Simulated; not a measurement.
Coulomb parameter of the 6d shell of neutral roentgenium in the model configuration [Rn] 5f14 6d9.5 7s1.5, as a second difference U = [E(n + 0.5) + E(n - 0.5) - 2 E(n)] / (0.5)^2 with all orbitals relaxed. "Bare": the charge of the atom changes with n. "Screened": the 7s shell takes up the change at fixed total charge, which measures U(6d,6d) + U(7s,7s) - 2 U(6d,7s). Calculated with a radial shooting solver on a logarithmic mesh with Libxc functionals: scalar-relativistic Kohn-Sham, PBE, spin-unpolarised, spherical densities, finite nucleus; Fermi nuclear charge, rms radius 6.05 fm (estimated from 0.836 A^(1/3) + 0.57 fm).

case                   configuration  E - E(n) (eV)
start          [Rn] 5f14 6d9.5 7s1.5          0.000
bare +0.5       [Rn] 5f14 6d10 7s1.5         -2.311
bare -0.5        [Rn] 5f14 6d9 7s1.5          4.610
screened +0.5     [Rn] 5f14 6d10 7s1          0.920
screened -0.5      [Rn] 5f14 6d9 7s2         -0.810

U(bare) = 9.196 eV, U(screened by 7s) = 0.440 eV, against the Slater integral F0(6d,6d) = 13.452 eV with frozen orbitals. The step up makes a negative ion, whose loosely bound charge lowers the bare value.

Time and hardware: 5 timed runs behind this took 0.18 to 0.2 s of wall time each (median 0.19 s), on one thread (processor not recorded).
